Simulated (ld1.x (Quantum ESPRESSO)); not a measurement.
# revPBE TM dataset for selenium (Se), fully relativistic all-electron reference.

- Element: selenium
- Generator: ld1.x (Quantum ESPRESSO) 7.5
- Type: norm-conserving Troullier–Martins (Kleinman–Bylander form)
- Functional: revPBE
- Relativity: fully relativistic
- Frozen core: [Ar] 3d10
- Valence charge: 6
- Reference configuration: 4s2 4p4
- Partial waves: 4p (bound): rc 1.90 bohr; 4d channel at 0.45 Ry: rc 2.05 bohr; 4s (bound): rc 1.10 bohr
- Local potential: the s channel
- Core correction: a·sin(br)/r model core inside 1.00 bohr

Open shells are filled in proportion to 2j + 1 (rel_dist='average').

All-electron outer shells of the reference configuration (revPBE, scalar-relativistic, ld1.x):

```
shell  level (eV)  outermost node (bohr)  outermost maximum (bohr)
   3p     -152.97                   0.21                      0.50
   3d      -53.06                      –                      0.45
   4s      -17.23                   0.70                      1.51
   4p       -6.47                   0.74                      1.82
```

**Question.** Does the generator finish with these settings?

**Answer.** Yes, a potential is produced and its reference levels are reproduced.

**Question.** Estimate the cutoffs (Ry, on a coarse ladder) from which the occupation-weighted sum of valence levels, in a spherical-Bessel basis at the reference potential, stays within 10 and 1 mRy of its value at 400 Ry.

**Answer.** 70 Ry and 260 Ry.

**Question.** What does a ghost test show?

**Answer.** Ghost states, extra bound levels that the all-electron valence spectrum of the same l lacks: p3/2 at -210.2 eV, p1/2 at -8.6 eV. A true bound ghost makes a file unfit for plane-wave use.

**Question.** Which valence shell sets the plane-wave cutoff?

**Answer.** 4s: its level needs 180 Ry to come within 1 mRy, against 25 Ry for 4p.

Its largest configuration-test error is -73 meV (4s2 4p0). 3 of 7 tests not solved or not reliable. Not counted: 4s2 4p2 (solver errors, printed error -2.4 eV); 4s2 4p1 (solver errors, printed error +285 meV); 4s2 4p4.3 (solver errors, printed error -248 eV).

Run time: the run behind this took 2.2 s of wall time on one thread (processor not recorded).
